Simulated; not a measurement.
Spin states of [W(O)2Cl]+ ([O]=[W+](=[O])[Cl]). Each multiplicity (1, 3) was relaxed separately from this start (or a copy with other small noise):

```xyz
4

W      0.2427     0.2503     0.3567
O      1.5267    -0.5097    -0.4878
O     -0.7109    -0.8488     1.2790
Cl    -1.0585     1.1081    -1.1478
```

Charge 1. Energies are electronic, without zero-point terms. Only these multiplicities were tried. The multiplicity alone is fixed; the spatial state is the one that the search reached.

Problem. Give the order of the spin states from r2SCAN/def2-TZVP with def2 ECPs (unrestricted).

Solution. Singlet < triplet. The singlet lies lowest; the triplet follows 45.2 kcal/mol above it.

```csv
state,ΔE (kcal/mol),<S²>,point group,bonding,Hessian
singlet,0.0,0.00,Cs,"same bonds, pyramidal, angles summing to 315°",minimum
triplet,45.2,2.02,C1,"same bonds, pyramidal, angles summing to 342°",minimum
```

- singlet: distances W1–O2 1.682 Å, W1–O3 1.682 Å, W1–Cl4 2.197 Å; angles at W1 104, 105, 105°.
- triplet: distances W1–O2 1.813 Å, W1–O3 1.687 Å, W1–Cl4 2.196 Å; angles at W1 107, 115, 120°.

Spin–orbit coupling is left out, which matters for heavy atoms.
